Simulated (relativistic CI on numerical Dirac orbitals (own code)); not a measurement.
## No3+: 4f photoemission

Computed with this model: Dirac-Coulomb-Breit CI, separate exchange-only KLI orbitals for each configuration, model QED, valence Slater integrals scaled by 0.7, multiplet model of photoemission in the sudden approximation; configurations [Rn] 5f13 → [Xe] 4f13 5d10 5f13 6s2 6p6; 80 K; Lorentzian 0.7 eV and Gaussian 0.6 eV FWHM. Energies are those of the free ion, without screening or charge transfer. The energies are binding energies and can lie tens of eV above those of solids. S is read from ⟨S²⟩ = S(S + 1).

Field parameters in Wybourne normalisation. The field is a parameter set, without covalency.

free ion: ground-state S = 0.50, centroid 672.39 eV. Peaks (eV, height): 662.7 (96), 664.6 (79), 683.7 (100), 684.5 (87).

C2v, B20 = -1920, B22 = -670, B40 = -1730, B42 = 1240, B44 = -320, B60 = -1570, B62 = 340, B64 = -270, B66 = 460 cm⁻¹: ground-state S = 0.50, centroid 672.39 eV. Peaks (eV, height): 662.7 (97), 664.7 (73), 683.7 (100).

Strongest unbroadened transitions for C2v, B20 = -1920, B22 = -670, B40 = -1730, B42 = 1240, B44 = -320, B60 = -1570, B62 = 340, B64 = -270, B66 = 460 cm⁻¹:

| Energy (eV) | Relative strength |
| --- | --- |
| 662.20 | 47.6 |
| 662.22 | 47.3 |
| 662.24 | 47.9 |
| 662.25 | 38.7 |
| 662.63 | 47.4 |
| 662.93 | 99.8 |
| 662.94 | 65.3 |
| 662.97 | 40.5 |
| 664.57 | 54.4 |
| 664.59 | 90.3 |
| 664.88 | 39.2 |
| 683.48 | 68.3 |
| 683.50 | 75.9 |
| 683.52 | 46.8 |
| 683.68 | 43.4 |
| 683.70 | 39.4 |
| 683.73 | 36.6 |
| 684.64 | 100.0 |
